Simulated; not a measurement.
Reactions of C₂H₇BFNO (`CNBOCF`).

Gas-phase electronic energies from the program, PBE0-D4/def2-TZVP geometries. CBS: MP2 limit from def2 TZ/QZ plus the TZ coupled-cluster correction, frozen cores. This one scheme is used for every species. DFT in def2-TZVPP. B3LYP here is the variant with VWN-RPA as its local correlation; programs differ in this. Elements past krypton have def2 core potentials. For Br, Ga, Ge, Hf outer-core shells are correlated without core-valence functions, which leaves a few kJ/mol of doubt a bond. Scalar relativity is left out up to krypton. Each species was taken in one conformer, which may not be the lowest.

| reaction | CCSD(T)/CBS(def2) (eV) |
| --- | --- |
| `CNBOCF` + `C=CC(C)C` → `C=CC(C)CC` + `NBOCF` | -0.42 |
| `CNBOCF` + `F[C](F)(F)[GeH3]` → `CN[BH][GeH3]` + `FCOC(F)(F)F` | ? |
| `CNBOCF` + `CCCCO` → `OBOCF` + `CCCCNC` | -0.39 |
| `CNBOCF` + `N[Si](O)(F)Cl` → `NBOCF` + `CN[Si](O)(F)Cl` | 0.03 |
| `CNBOCF` + `[CH3][GaH][NH2]` → `[CH3][GaH][NH]CF` + `CNBO` | ? |
| `CNBOCF` + `[OH][AlH][SiH3]` → `CNB[SiH3]` + `[OH][AlH][O]CF` | ? |
| `CNBOCF` + `[OH][Hf]([F])([Cl])[Cl]` → `FBOCF` + `C[NH][Hf]([OH])([Cl])[Cl]` | 0.81 |
| `CNBOCF` + HBr → `CNBBr` + `OCF` | 0.20 |
| `CNBOCF` + H₂ → `BNC` + `OCF` | 0.88 |

(1) Fill in the missing values. (An estimate is asked.)

Largest T1 diagnostic: 0.015, for `[OH][Hf]([F])([Cl])[Cl]`.

Results:

(1) The program gave: `CNBOCF` + `F[C](F)(F)[GeH3]` → `CN[BH][GeH3]` + `FCOC(F)(F)F`: +1.07 eV; `CNBOCF` + `[CH3][GaH][NH2]` → `[CH3][GaH][NH]CF` + `CNBO`: -0.22 eV; `CNBOCF` + `[OH][AlH][SiH3]` → `CNB[SiH3]` + `[OH][AlH][O]CF`: -0.23 eV.

Wall-clock times of runs on species here (2 to 19 atoms): PBE0-D4/def2-TZVPP single point (26 runs), 0.05 to 10 s each on 2 to 4 threads, plus one NVIDIA H100 GPU for 3 of the runs; PBE0-D4/def2-TZVP vibrational analysis (18 runs), 0.15 s to 3.7 min each on 2 to 4 threads, plus one NVIDIA H100 GPU for one of the runs. They ran on various AMD EPYC, Arm Neoverse and Intel Xeon processors (where recorded). Some hosts and some GPUs were shared, so the times are rough. The program was a development build.
